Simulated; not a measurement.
Results of a calculation; reference values are marked as such.
Valence configurations of Bk I (all share [Rn]). Level of theory: Dirac Kohn-Sham, PBE, spin-unpolarised, spherical densities, finite nucleus; open shells fill j = l - 1/2 first; Fermi nuclear charge, rms radius 5.82 fm (estimated from 0.836 A^(1/3) + 0.57 fm) (a radial shooting solver on a logarithmic mesh with Libxc functionals). Energies are relative to 5f9 7s2; eigenvalues in eV.

| valence | E (eV) | e(5f5/2) | e(5f7/2) | e(6d3/2) | e(7p1/2) | e(7s1/2) |
|---|---|---|---|---|---|---|
| 5f9 7s2 | 0.000 | -4.069 | -2.628 | - | - | -3.937 |
| 5f8.5 6d0.5 7s2 | 1.054 | -5.931 | -4.442 | -1.680 | - | -4.259 |
| 5f9 7s1 7p1 | 2.689 | -5.291 | -3.846 | - | -1.903 | -4.665 |
| 5f8.5 7s2 7p0.5 | 1.233 | -7.021 | -5.527 | - | -1.858 | -4.796 |
| 5f8 7s2 7p1 | 3.700 | -10.118 | -8.571 | - | -2.348 | -5.604 |
| 5f7.5 6d0.5 7s2 7p1 | 6.498 | -12.072 | -10.478 | -4.185 | -2.438 | -5.832 |
| 5f8 6d1 7s2 | 2.768 | -7.793 | -6.256 | -2.153 | - | -4.511 |
| 5f8 7s1 7p2 | 7.018 | -11.195 | -9.645 | - | -2.810 | -6.188 |
| 5f9 6d1 7s1 | 2.799 | -3.586 | -2.150 | -0.976 | - | -3.798 |

NIST lists [Rn] 5f9 7s2 as the ground configuration; this level of theory agrees among the configurations tried. The energies are those of spherical spin-averaged densities, not of single terms. No valid solution was reached for [Rn] 5f11.

Run times: 10 timed runs behind this (1 unconverged or failed) lasted 0.16 to 1.6 s of wall time each (median 0.16 s), on one thread (processor not recorded).
